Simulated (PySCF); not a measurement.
**Structure elucidation problem**

The spectra below were simulated for a compound C₉H₉PSi.

1H NMR (600 MHz, computed): δ 9.79 (m, 1H), 8.72 (m, 1H), 8.48 (m, 1H), 8.31 (m, 1H), 8.08 (m, 1H), 7.91 (m, 1H), 4.76 (s, 3H).

13C{1H} NMR (computed): δ 175.8 (CH), 160.5 (C), 144.7 (CH), 140.5 (CH), 138.3 (CH), 137.3 (C), 136.2 (C), 134.5 (CH), 130.3 (CH).

One computed conformer, non-relativistic, in vacuum, one averaged value for each set of equivalent atoms. Geometry from GFN2-xTB; shielding tensors at PBE0/pcSseg-1 (GIAO); PySCF 2.14.

δ = σ(ref) − σ, references computed at the same level: TMS for 1H (σref 31.72), 13C (σref 186.93).

Task: Choose the structure that fits.
A. [SiH3]c1cpc2ccccc2c1
B. [SiH3]c1ccpc2ccccc12
C. [SiH3]c1cpcc2ccccc12

Result: A. 

1. 9 carbon signals for 9 carbons: no two carbons are equivalent.
2. Carbon types of the structure: 3 × C, 6 × CH, leaving 3 H on heteroatoms.
3. δC 175.8, 144.7, 140.5, 138.3, 134.5, 130.3: aromatic CH.
4. δC 160.5, 137.3: ring-fusion aromatic carbon.
5. δC 136.2: substituted aromatic carbon.
6. δH 9.79, 8.72, 8.48, 8.31, 8.08, 7.91: hydrogen on an aromatic CH; the ring current deshields protons in the ring plane.
7. δH 4.76: hydrogen on a silicon bonded to C.

The others: [SiH3]c1ccpc2ccccc12 has carbons computed at 168.8, 159.7, 143.9, 142.2, 142.0, 138.2, 137.7, 134.3, 129.3; [SiH3]c1cpcc2ccccc12 has carbons computed at 176.5, 165.1, 143.9, 139.9, 138.1, 136.5, 135.9, 132.9, 132.6.

Splittings by 31P in the carbon and heteronuclear signals aren't shown, as no couplings were computed. Shifts are as computed. Against solution values, carbons near 30 ppm lie about +3 ppm off and those near 130 ppm about +5 ppm. Of 1211 compounds with measured shifts, 218 miss one by over three times the rms of a fit or turn the order of signals round; such compounds aren't used in these exercises. No couplings were computed; multiplicities are counted from neighbouring protons, with m where these are inequivalent, close in shift, in a saturated or five-membered ring or joined by F or P, and br s for small geminal =CH2 splittings.

Time and hardware: 3 timed runs behind this (PBE0/pcSseg-1 NMR shielding; inputs of 20 atoms) took 55 s to 2.5 min of wall time each, on one thread of Arm Neoverse V2 (where recorded). Some hosts were shared with other jobs.
